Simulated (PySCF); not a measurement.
GeH, SMILES [GeH] (connectivity only; charge and spin as stated), charge +1, multiplicity 1. Heavy atoms are numbered as in [GeH:1]. Hydrogens are named by the atom that carries them.

Geometry optimised at PBE0-D3(BJ)/def2-TZVPD. The multiplicity is an assumed one; other spin states were not compared.

Level of theory: PBE/def2-TZVPD (PySCF).

Atomic charges (e), one atom of each kind:

```csv
atom,IAO,meta-Löwdin
Ge1 (GeH),1.03,0.99
H on Ge1,-0.03,0.01
```
